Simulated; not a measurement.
Species: Pa. Configuration: [Rn] 5f2 6d1 7s2 (the NIST ground configuration). All-electron calculation, scalar-relativistic Kohn-Sham, LDA (Slater exchange, Perdew-Wang correlation), spin-unpolarised, spherical densities, finite nucleus; Fermi nuclear charge, rms radius 5.6995 fm. Program: a radial shooting solver on a logarithmic mesh with Libxc functionals.

Normalised radial functions P(r) = r R(r), r in bohr:

| r | 5f |
|---|---|
| 0.0009044 | 0.0000 |
| 0.00107 | 0.0000 |
| 0.001266 | 0.0000 |
| 0.001497 | 0.0000 |
| 0.001771 | 0.0000 |
| 0.002078 | 0.0000 |
| 0.002458 | 0.0000 |
| 0.002908 | 0.0000 |
| 0.00344 | 0.0000 |
| 0.00407 | 0.0000 |
| 0.004814 | 0.0000 |
| 0.005649 | 0.0000 |
| 0.006683 | 0.0000 |
| 0.007905 | 0.0000 |
| 0.009352 | 0.0001 |
| 0.01106 | 0.0001 |
| 0.01298 | 0.0003 |
| 0.01536 | 0.0005 |
| 0.01817 | 0.0008 |
| 0.02149 | 0.0015 |
| 0.02542 | 0.0027 |
| 0.02983 | 0.0046 |
| 0.03529 | 0.0079 |
| 0.04174 | 0.0133 |
| 0.04938 | 0.0221 |
| 0.05841 | 0.0359 |
| 0.06855 | 0.0554 |
| 0.08109 | 0.0847 |
| 0.09592 | 0.1248 |
| 0.1135 | 0.1764 |
| 0.1342 | 0.2376 |
| 0.1588 | 0.3024 |
| 0.1863 | 0.3577 |
| 0.2204 | 0.3944 |
| 0.2607 | 0.3922 |
| 0.3084 | 0.3365 |
| 0.3649 | 0.2201 |
| 0.4282 | 0.0566 |
| 0.5065 | -0.1541 |
| 0.5992 | -0.3776 |
| 0.7088 | -0.5807 |
| 0.8384 | -0.7338 |
| 0.9839 | -0.8161 |
| 1.164 | -0.8325 |
| 1.377 | -0.7868 |
| 1.629 | -0.6968 |
| 1.927 | -0.5824 |
| 2.261 | -0.4678 |
| 2.675 | -0.3551 |
| 3.164 | -0.2583 |
| 3.743 | -0.1806 |
| 4.427 | -0.1210 |
| 5.237 | -0.0771 |
| 6.146 | -0.0474 |
| 7.27 | -0.0264 |
| 8.6 | -0.0134 |
| 10.17 | -0.0061 |
| 12.03 | -0.0024 |
| 14.12 | -0.0009 |
| 16.71 | -0.0003 |
| 19.76 | -0.0001 |

5f: eigenvalue -2.511 eV, 1 radial node at r = 0.449 bohr, <r> = 1.61 bohr, 90 % of the charge inside 2.69 bohr.

The calculation behind this needed 0.18 s of wall time on one thread (processor not recorded).
